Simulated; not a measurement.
Values are calculated unless marked as measured or tabulated.
Mc, configuration [Rn] 5f14 6d10 7s1.75 7p3 7d0.25 (fractional occupations, a model configuration). Level of theory: Dirac Kohn-Sham, LDA (Slater exchange, Perdew-Wang correlation), spin-unpolarised, spherical densities, finite nucleus; open shells fill j = l - 1/2 first; Fermi nuclear charge, rms radius 6.1 fm (estimated from 0.836 A^(1/3) + 0.57 fm) (a radial shooting solver on a logarithmic mesh with Libxc functionals).

Normalised radial functions P(r) = r R(r) (large component), r in bohr:

| r | 7p1/2 | 7p3/2 |
|---|---|---|
| 0.0005292 | 0.0120 | 0.0003 |
| 0.0007831 | 0.0159 | 0.0006 |
| 0.00115 | 0.0208 | 0.0013 |
| 0.001688 | 0.0273 | 0.0025 |
| 0.002498 | 0.0361 | 0.0048 |
| 0.003668 | 0.0475 | 0.0089 |
| 0.005385 | 0.0620 | 0.0161 |
| 0.007969 | 0.0786 | 0.0279 |
| 0.0117 | 0.0915 | 0.0440 |
| 0.01718 | 0.0895 | 0.0607 |
| 0.02542 | 0.0529 | 0.0654 |
| 0.03732 | -0.0267 | 0.0372 |
| 0.05479 | -0.1124 | -0.0310 |
| 0.08109 | -0.0962 | -0.0883 |
| 0.119 | 0.0726 | -0.0308 |
| 0.1748 | 0.1643 | 0.1038 |
| 0.2587 | -0.0780 | 0.0557 |
| 0.3798 | -0.2218 | -0.1508 |
| 0.5575 | 0.1524 | -0.0542 |
| 0.8251 | 0.3265 | 0.2415 |
| 1.211 | -0.1849 | 0.1251 |
| 1.793 | -0.6809 | -0.3205 |
| 2.632 | -0.6473 | -0.5808 |
| 3.864 | -0.3367 | -0.5076 |
| 5.719 | -0.0929 | -0.2614 |
| 8.396 | -0.0120 | -0.0761 |
| 12.33 | -0.0005 | -0.0109 |
| 18.24 | 0.0000 | -0.0006 |
| 26.78 | 0.0000 | 0.0000 |
| 39.32 | 0.0000 | 0.0000 |
| 58.19 | 0.0000 | 0.0000 |
| 85.44 | 0.0000 | 0.0000 |

7p1/2: eigenvalue -9.201 eV, 5 radial nodes at r = 0.0334, 0.103, 0.236, 0.492, 1.09 bohr, <r> = 2.51 bohr, 90 % of the charge inside 3.73 bohr. 7p3/2: eigenvalue -4.025 eV, 5 radial nodes at r = 0.0469, 0.130, 0.286, 0.596, 1.36 bohr, <r> = 3.58 bohr, 90 % of the charge inside 5.41 bohr.

The run behind this took 0.27 s of wall time on one thread (processor not recorded).
